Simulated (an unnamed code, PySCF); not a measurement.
Reaction R1 + R2 → P1, each structure at its B3LYP-D3(BJ)/def2-TZVP stationary point, reached from a drawn start (curvature not checked).
R1: H2O (SMILES O), charge 0, multiplicity 1.
R2, H3NO3S (SMILES [NH3+]S(=O)(=O)[O-]) (charge 0, multiplicity 1):
```xyz
8

S      0.000     0.000    -1.083
O      1.404     0.231    -1.256
O     -0.902     1.100    -1.256
O     -0.501    -1.331    -1.256
N      0.000     0.000     0.969
H      0.337     0.901     1.294
H      0.611    -0.743     1.294
H     -0.949    -0.158     1.294
```
P1, H5NO4S (SMILES O.[NH3+]S(=O)(=O)[O-]) (charge 0, multiplicity 1, Z-matrix in Å and degrees):
```
N
H 1 1.0154
H 1 1.0160 2 110.27
H 1 1.0353 2 112.00 3 -123.86
O 4 1.8352 1 150.48 2 -146.46
H 5 0.9627 4 123.50 1 115.21
H 5 0.9740 6 106.13 4 102.31
S 1 1.9564 2 108.76 3 119.66
O 8 1.4319 1 99.48 2 -72.68
O 8 1.4342 9 118.91 1 -104.96
O 8 1.4447 9 117.44 10 -150.92
```

P less R. No zero-point or thermal terms. One arrangement of each flexible species, with no search for the lowest. No counterpoise correction.

Cores are frozen in the correlated methods.

Run with the unnamed code with Gaussian orbitals; PySCF for the D3/D4 terms. No computed number here is a measurement.

```tsv
level	reaction energy (kcal/mol)
SVWN5/def2-TZVPPD	-19.15
PBE/def2-TZVPPD	-11.32
PBE-D4/def2-TZVPPD	-12.75
BLYP-D3(BJ)/def2-TZVPPD	-11.48
B3LYP/def2-TZVPPD	-10.38
CAM-B3LYP/def2-TZVPPD	-12.60
CAM-B3LYP-D4/def2-TZVPPD	-13.87
B2PLYP-D4/def2-TZVPPD	(withheld)
SCS-MP2/aug-cc-pV(T+d)Z	(withheld)
```

Task: What belongs in the gaps?

Result: 
- B2PLYP-D4/def2-TZVPPD, reaction energy (kcal/mol): -12.42
- SCS-MP2/aug-cc-pV(T+d)Z, reaction energy (kcal/mol): -11.89
